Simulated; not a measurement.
Reactions of `C[CH2][Zn][Cl]`.

Program: an electronic-structure code. Geometries: PBE0-D4/def2-TZVP. ΔE: electronic, gas phase. CCSD(T)/CBS adds triple-zeta CCSD(T) − MP2 to the extrapolated MP2 energy (def2 sets, frozen cores). This one scheme is used for every species. DFT in def2-TZVPP. Elements past krypton have def2 core potentials. For Cd outer-core shells are correlated without core-valence functions, which leaves a few kJ/mol of doubt a bond. Scalar relativity is left out up to krypton. Each species was taken in one conformer, which may not be the lowest.

```json
{"reaction": "`C[CH2][Zn][Cl]` + `F[SiH2]NC[SiH3]` → `C[CH2][Zn][F]` + `[SiH3]CN[SiH2]Cl`", "PBE-D4 (kJ/mol)": "83", "CCSD(T)/CBS(def2) (kJ/mol)": "96"}
{"reaction": "`C[CH2][Zn][Cl]` + `[CH3][Zn][N](C)C` → `C[N](C)[Zn][Cl]` + `C[CH2][Zn][CH3]`", "PBE-D4 (kJ/mol)": "24", "CCSD(T)/CBS(def2) (kJ/mol)": "20"}
{"reaction": "`C[CH2][Zn][Cl]` + `CB1CS1` → `C[CH2][Zn][CH3]` + `ClB1CS1`", "PBE-D4 (kJ/mol)": "90", "CCSD(T)/CBS(def2) (kJ/mol)": "104"}
{"reaction": "`C[CH2][Zn][Cl]` + `C[Si]F` → `[F][Zn][Cl]` + `CC[Si]C`", "PBE-D4 (kJ/mol)": "107", "CCSD(T)/CBS(def2) (kJ/mol)": "98"}
{"reaction": "`C[CH2][Zn][Cl]` + `[OH][Cd][Cl]` → `[Cl][Zn][Cl]` + `C[CH2][Cd][OH]`", "PBE-D4 (kJ/mol)": "-1", "CCSD(T)/CBS(def2) (kJ/mol)": "-7"}
```

Largest T1 diagnostic: 0.016, for `[F][Zn][Cl]`.

Wall-clock times of runs on species here (3 to 14 atoms): PBE-D4/def2-TZVPP single point (15 runs), 0.8 to 6.5 s each on 2 to 8 threads; PBE0-D4/def2-TZVP vibrational analysis (13 runs), 5.5 s to 2.3 min each on 2 to 8 threads, plus one NVIDIA H100 GPU for 2 of the runs. They ran on various AMD EPYC, Arm Neoverse and Intel Xeon processors (where recorded). Some hosts and some GPUs were shared, and the program was a development build.
